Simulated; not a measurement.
Mt V, configuration [Rn] 5f14 6d5.

Calculated with a radial shooting solver on a logarithmic mesh with Libxc functionals: non-relativistic Kohn-Sham, exchange-only PBE, spin-polarised, spherical densities, point nucleus; open shells are filled with parallel spins first (spin-orbit coupling, left out, can overturn this in heavy ions); relativity is left out, which matters for an element this heavy.

Energy parts (hartree):
| part | energy |
|---|---|
| total | -38379.1764 |
| kinetic | 38379.1764 |
| electron-nucleus | -90858.2757 |
| Hartree | 14666.5735 |
| exchange | -566.6507 |

Orbitals (lengths in bohr, moments of r in powers of bohr; <r^-3> diverges for s and p1/2; r(90%) holds 90 % of the orbital's charge):
| orbital | occ. | eigenvalue (hartree) | <r^-3> | <r> | r(90%) |
|---|---|---|---|---|---|
| 1s up | 1 | -5251.517 | - | 0.01386 | 0.0246 |
| 1s down | 1 | -5251.517 | - | 0.01386 | 0.0246 |
| 2s up | 1 | -944.0773 | - | 0.05764 | 0.0881 |
| 2s down | 1 | -944.0687 | - | 0.05764 | 0.0881 |
| 2p up | 3 | -918.5900 | 47760 | 0.04851 | 0.0781 |
| 2p down | 3 | -918.5833 | 47770 | 0.04851 | 0.0781 |
| 3s up | 1 | -252.9059 | - | 0.1417 | 0.206 |
| 3s down | 1 | -252.9028 | - | 0.1417 | 0.206 |
| 3p up | 3 | -239.9569 | 11210 | 0.1338 | 0.198 |
| 3p down | 3 | -239.9540 | 11210 | 0.1338 | 0.198 |
| 3d up | 5 | -215.7490 | 2078 | 0.1151 | 0.177 |
| 3d down | 5 | -215.7439 | 2078 | 0.1151 | 0.177 |
| 4s up | 1 | -71.09451 | - | 0.2935 | 0.416 |
| 4s down | 1 | -71.08966 | - | 0.2935 | 0.416 |
| 4p up | 3 | -64.75910 | 3142 | 0.2906 | 0.416 |
| 4p down | 3 | -64.75380 | 3142 | 0.2906 | 0.416 |
| 4d up | 5 | -52.85343 | 547.0 | 0.2820 | 0.413 |
| 4d down | 5 | -52.84687 | 547.0 | 0.2820 | 0.413 |
| 4f up | 7 | -36.08913 | 153.7 | 0.2607 | 0.395 |
| 4f down | 7 | -36.08292 | 153.7 | 0.2607 | 0.395 |
| 5s up | 1 | -17.92211 | - | 0.5782 | 0.811 |
| 5s down | 1 | -17.91022 | - | 0.5782 | 0.811 |
| 5p up | 3 | -15.19230 | 864.1 | 0.5932 | 0.838 |
| 5p down | 3 | -15.18044 | 863.7 | 0.5932 | 0.838 |
| 5d up | 5 | -10.25242 | 133.2 | 0.6303 | 0.907 |
| 5d down | 5 | -10.23927 | 133.3 | 0.6299 | 0.906 |
| 5f up | 7 | -4.02778 | 26.93 | 0.7400 | 1.12 |
| 5f down | 7 | -4.00323 | 27.16 | 0.7355 | 1.11 |
| 6s up | 1 | -3.99371 | - | 1.234 | 1.74 |
| 6s down | 1 | -3.87724 | - | 1.223 | 1.72 |
| 6p up | 3 | -3.12794 | 157.3 | 1.340 | 1.90 |
| 6p down | 3 | -2.99661 | 163.1 | 1.329 | 1.89 |
| 6d up | 5 | -1.77827 | 16.51 | 1.675 | 2.44 |
| 6d down | 0 | -1.63079 | 16.67 | 1.686 | 2.48 |

The highest occupied level is 6d up at -48.389 eV. Summed over all electrons, <r^2> = 50.68 bohr^2, which gives a Langevin (diamagnetic) susceptibility term of -40.1 x 10^-6 cm^3/mol.

Timing: the calculation behind this took 0.31 s (wall time) on one thread (processor not recorded).
